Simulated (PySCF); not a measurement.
A PySCF script (with the pyscf-properties extension) for the NMR shieldings of SMILES C[NH][GeH]([CH3])[CH3], C3H11GeN, on a GFN2-xTB geometry:

```python
import basis_set_exchange as bse
import numpy as np
from pyscf import gto, dft
from pyscf.prop import nmr

atoms = """
C     2.380645    0.190416    0.142662
N     1.135872   -0.333735    0.671578
Ge   -0.390025   -0.382037   -0.336021
C    -1.038291    1.391341   -0.974773
C    -1.745388   -1.302309    0.763290
H     2.434226    1.285721    0.146367
H     3.222424   -0.196827    0.721095
H     2.484387   -0.149909   -0.886725
H     1.008503   -0.042036    1.631420
H     0.025907   -1.211255   -1.533426
H    -1.907355    1.271528   -1.613542
H    -1.321064    2.018753   -0.132998
H    -0.270112    1.909540   -1.542131
H    -2.648894   -1.482298    0.188255
H    -2.011944   -0.701151    1.628638
H    -1.366492   -2.256799    1.114900
"""
names = dict.fromkeys(["C", "N", "Ge", "H"], "pcSseg-1")
basis = {el: gto.basis.parse(bse.get_basis(n, elements=[el], fmt="nwchem")) for el, n in names.items()}
mol = gto.M(atom=atoms, basis=basis, charge=0, verbose=0)
mf = dft.RKS(mol, xc="PBE0")
mf.grids.level = 2
mf.grids.alignment = dft.numint.BLKSIZE   # the property module wants whole blocks of grid points
mf.conv_tol = 1e-9
mf.kernel()

calc = nmr.RKS(mf)   # GIAO
C = mf.mo_coeff
Co = C[:, mf.mo_occ > 0]
resp = mf.gen_response(singlet=True, hermi=2)
def vind(x):   # induced exchange potential for any number of trial vectors
    d = np.einsum("pi,xij,qj->xpq", C, 2 * x.reshape(-1, C.shape[1], Co.shape[1]), Co, optimize=True)
    return np.einsum("xpq,pi,qj->xij", resp(d - d.transpose(0, 2, 1)), C, Co, optimize=True).ravel()
mo1, _ = nmr.rhf.solve_mo1(calc, with_cphf=vind)
sigma = calc.kernel(mo1)
for i, s in enumerate(sigma):   # ppm
    print("%2d %-2s %9.2f" % (i, mol.atom_pure_symbol(i), np.trace(s) / 3))
```

Question: What are the results?

Answer: 
```
 0 C     151.55
 1 N     247.07
 2 Ge   1324.00
 3 C     187.55
 4 C     189.01
 5 H      28.79
 6 H      28.64
 7 H      29.19
 8 H      32.43
 9 H      27.05
10 H      31.67
11 H      31.75
12 H      31.12
13 H      31.58
14 H      31.50
15 H      31.30
```

These numbers come from an equivalent density-fitted implementation of the same equations, which agrees with the script to about 0.01 ppm for H and up to a few tenths of a ppm for heavy atoms, so last digits may differ.

Relativistic effects, spin–orbit coupling among them, are left out; they matter for Ge and for the light atoms bonded to it.

Size and cost of the density-fitted run: 164 basis functions, 22 s wall time on 1 thread of an Arm Neoverse V1, shared host; peak memory 0.75 GiB.
